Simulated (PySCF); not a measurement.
Complete the spectrum of C8H11BO

Compound: C₈H₁₁BO.
SMILES: `c1coc(B2CCCC2)c1`

Computed, not measured: PySCF, TDDFT CAM-B3LYP/def2-SVPD, vertical, gas phase, core orbitals frozen in the response. The structure is a single PBE0-D3(BJ)/def2-SVP conformer in the gas phase; no vibrational or solvent corrections.

Orbital energies (eV): HOMO-3 -10.17, HOMO-2 -9.59, HOMO-1 -9.58, HOMO -8.14, LUMO -0.24, LUMO+1 1.02, LUMO+2 1.73.

Lowest singlets, with some entries withheld (?).

```csv
state,E (eV),f,"main configurations (H = HOMO, L = LUMO)"
S1,5.15,0.420,H→L (97%)
S2,5.63,0.0002,"H-2→L (71%), H-1→L (22%)"
S3,?,?,?
S4,6.37,0.0017,"H-4→L (54%), H-3→L (25%), H-5→L (14%)"
S5,6.54,0.0002,"H→L+1 (82%), H→L+2 (14%)"
S6,7.23,0.0015,"H-3→L (54%), H-4→L (25%), H→L+4 (8%)"
S7,?,?,?
S8,7.32,0.143,"H→L+3 (34%), H→L+4 (21%), H→L+2 (11%)"
S9,7.53,0.0031,"H-5→L (80%), H-4→L (10%)"
S10,7.59,0.0039,H-6→L (92%)
```

(1) What stands in place of each question mark?

(2) What is the mean static polarisability from the same response equations?

(3) How far apart are S4 and S6, in eV and cm⁻¹?

(4) What is the vertical ionisation energy by ΔSCF at this level?

Results:

(1) 
- S3: E = 6.26 eV; f = 0.025; H-1→L (65%), H-2→L (20%)
- S7: E = 7.29 eV; f = 0.067; H→L+2 (47%), H→L+4 (23%), H→L+5 (10%)

(2) 108.9 au (16.14 Å³), with principal values 76.0, 104.3 and 146.4 au.

(3) 7.229 − 6.367 = 0.862 eV, or about 6950 cm⁻¹.

(4) 8.82 eV; −ε(HOMO) is 8.14 eV.

On one thread of an Arm Neoverse V2, shared host with 96 logical CPUs at a one-minute load of 40, this took 4.8 min wall and 1.6 GiB of memory at its peak.
